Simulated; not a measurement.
CH₄GeO₂Zn. Charge 0, multiplicity 1.

```xyz
9

O     1.7076    0.5098    0.8743
C     0.6941   -0.3612    0.5495
Zn    0.5715   -1.5484   -1.1698
O    -1.1343   -0.8478   -1.6168
Ge   -1.0602    0.2732   -0.2521
H     1.7940    1.1753    0.1861
H     0.5564   -1.0326    1.3997
H    -0.8774    1.7497   -0.6772
H    -2.2516    0.0820    0.7063
```

(1) List the harmonic frequencies (cm⁻¹, unscaled) at PBE0-D4/def2-TZVP. (An estimate is asked.)

(2) Is this a minimum?

(3) Give the ideal-gas thermochemistry at 298.15 K and 1 bar (rigid rotor, harmonic oscillator; point group C1, symmetry number 1).

(4) And at 400, 500, 600, 800 and 1000 K?

Answers

(1) The calculation gave: 108, 190, 239, 265, 408, 424, 471, 498, 592, 631, 694, 747, 863, 887, 1130, 1222, 1418, 2099, 2126, 3101, 3846.

(2) Yes, all 21 modes are real.

(3) Zero-point energy 131.3 kJ/mol; H(298) − E = 151.8 kJ/mol; entropy 351.1 J/(mol·K), of which translation 174.0, rotation 118.3, vibration 58.7; G(298) − E = 47.1 kJ/mol.

(4) 
```json
{"T (K)": "400", "H − E (kJ/mol)": "163.8", "S (J/mol/K)": "385.7", "G − E (kJ/mol)": "9.6"}
{"T (K)": "500", "H − E (kJ/mol)": "177.2", "S (J/mol/K)": "415.5", "G − E (kJ/mol)": "-30.5"}
{"T (K)": "600", "H − E (kJ/mol)": "191.7", "S (J/mol/K)": "441.9", "G − E (kJ/mol)": "-73.4"}
{"T (K)": "800", "H − E (kJ/mol)": "223.3", "S (J/mol/K)": "487.2", "G − E (kJ/mol)": "-166.5"}
{"T (K)": "1000", "H − E (kJ/mol)": "257.2", "S (J/mol/K)": "525.0", "G − E (kJ/mol)": "-267.8"}
```

Wall times of runs on this molecule (9 atoms): PBE0-D4/def2-TZVP relaxation, 25 s; PBE0-D4/def2-TZVP vibrational analysis, 1.7 min. They ran on one NVIDIA H100 GPU, with 2 threads of AMD EPYC 7R13. The hosts and some GPUs were shared, and the program was a development build.
